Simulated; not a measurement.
Species: No2+. Configuration: [Rn] 5f14.

Method: non-relativistic Kohn-Sham, LDA (Slater exchange, Perdew-Wang correlation), spin-polarised, spherical densities, point nucleus; relativity is left out, which matters for an element this heavy; computed with a radial shooting solver on a logarithmic mesh with Libxc functionals.

Energy parts (Ry):
part                        energy
total                  -65565.2727
kinetic                 65549.0096
electron-nucleus      -155577.0991
Hartree                 25473.1097
exchange-correlation    -1010.2929

Orbitals (lengths in bohr, moments of r in powers of bohr):
[
 {"orbital": "1s", "occ.": "2", "eigenvalue (Ry)": "-9143.603", "<r>": "0.01482", "<r^4>": "2.164e-07"},
 {"orbital": "2s", "occ.": "2", "eigenvalue (Ry)": "-1619.671", "<r>": "0.06178", "<r^4>": "0.00003328"},
 {"orbital": "2p", "occ.": "6", "eigenvalue (Ry)": "-1572.925", "<r>": "0.05202", "<r^4>": "0.00002049"},
 {"orbital": "3s", "occ.": "2", "eigenvalue (Ry)": "-422.1193", "<r>": "0.1526", "<r^4>": "0.001036"},
 {"orbital": "3p", "occ.": "6", "eigenvalue (Ry)": "-398.6318", "<r>": "0.1443", "<r^4>": "0.0008887"},
 {"orbital": "3d", "occ.": "10", "eigenvalue (Ry)": "-354.5960", "<r>": "0.1245", "<r^4>": "0.0005544"},
 {"orbital": "4s", "occ.": "2", "eigenvalue (Ry)": "-112.2229", "<r>": "0.3199", "<r^4>": "0.01860"},
 {"orbital": "4p", "occ.": "6", "eigenvalue (Ry)": "-100.9686", "<r>": "0.3176", "<r^4>": "0.01869"},
 {"orbital": "4d", "occ.": "10", "eigenvalue (Ry)": "-79.83115", "<r>": "0.3102", "<r^4>": "0.01835"},
 {"orbital": "4f", "occ.": "14", "eigenvalue (Ry)": "-50.19052", "<r>": "0.2906", "<r^4>": "0.01620"},
 {"orbital": "5s", "occ.": "2", "eigenvalue (Ry)": "-24.96607", "<r>": "0.6426", "<r^4>": "0.2968"},
 {"orbital": "5p", "occ.": "6", "eigenvalue (Ry)": "-20.31838", "<r>": "0.6640", "<r^4>": "0.3477"},
 {"orbital": "5d", "occ.": "10", "eigenvalue (Ry)": "-12.02297", "<r>": "0.7212", "<r^4>": "0.5227"},
 {"orbital": "6s", "occ.": "2", "eigenvalue (Ry)": "-3.95466", "<r>": "1.481", "<r^4>": "8.797"},
 {"orbital": "6p", "occ.": "6", "eigenvalue (Ry)": "-2.70755", "<r>": "1.675", "<r^4>": "15.16"},
 {"orbital": "5f", "occ.": "14", "eigenvalue (Ry)": "-2.13992", "<r>": "0.9697", "<r^4>": "2.645"}
]

The highest occupied level is 5f at -29.115 eV. Virial ratio -V/T = 2.00025. The electron density at the nucleus is 7.677e+05 e/bohr^3. Summed over all electrons, <r^2> = 53.39 bohr^2, which gives a Langevin (diamagnetic) susceptibility term of -42.3 x 10^-6 cm^3/mol. The density falls to 0.001 e/bohr^3 at r = 3.48 bohr.

Cost: the run behind this needed 0.5 s (wall time) on one thread (processor not recorded).
